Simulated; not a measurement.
GeH$_{7}$N$_{3}$, SMILES `[NH2][GeH]([NH2])[NH2]`. The species carries charge 0 and has multiplicity 1.

Cartesian coordinates in Å:
```
N 1.2971 -1.0945 0.3794
Ge 0.2605 0.3235 -0.1488
N -1.1339 -0.3290 -1.1453
N -0.6222 1.2030 1.1907
H 2.1549 -1.2273 -0.1348
H 0.8162 -1.9769 0.4788
H 1.2315 1.3306 -0.8019
H -1.8222 0.3642 -1.4042
H -0.8698 -0.8586 -1.9634
H -0.0197 1.6425 1.8724
H -1.2924 0.6225 1.6770
```

(1) List the harmonic frequencies (cm⁻¹, unscaled) at PBE0-D4/def2-TZVP. (Best estimate.)

(2) Is this a minimum?

(3) Give the ideal-gas thermochemistry at 298.15 K and 1 bar (rigid rotor, harmonic oscillator; point group C1, symmetry number 1).

(4) And at 400, 500, 600, 800 and 1000 K?

(5) Rotational constants (cm⁻¹)?

Answers

(1) The calculation gave: 114, 200, 208, 235, 245, 311, 463, 547, 573, 682, 689, 701, 705, 735, 890, 905, 927, 1572, 1573, 1578, 2121, 3559, 3565, 3572, 3654, 3663, 3674.

(2) Yes, all 27 modes are real.

(3) Zero-point energy 225.3 kJ/mol; H(298) − E = 247.2 kJ/mol; entropy 343.4 J/(mol·K), of which translation 168.7, rotation 107.3, vibration 67.4; G(298) − E = 144.8 kJ/mol.

(4) 
```json
{"T (K)": "400", "H − E (kJ/mol)": "260.3", "S (J/mol/K)": "381.0", "G − E (kJ/mol)": "107.9"}
{"T (K)": "500", "H − E (kJ/mol)": "274.9", "S (J/mol/K)": "413.5", "G − E (kJ/mol)": "68.1"}
{"T (K)": "600", "H − E (kJ/mol)": "290.8", "S (J/mol/K)": "442.5", "G − E (kJ/mol)": "25.3"}
{"T (K)": "800", "H − E (kJ/mol)": "325.4", "S (J/mol/K)": "492.2", "G − E (kJ/mol)": "-68.3"}
{"T (K)": "1000", "H − E (kJ/mol)": "363.1", "S (J/mol/K)": "534.2", "G − E (kJ/mol)": "-171.1"}
```

(5) 0.1914, 0.1659, 0.1092.

Wall-clock times of runs on this molecule (11 atoms): PBE0-D4/def2-TZVP relaxation, 36 s; PBE0-D4/def2-TZVP vibrational analysis, 2.4 min. They ran on 4 threads of Intel Xeon Platinum 8259CL. The hosts were shared, and the program was a development build.
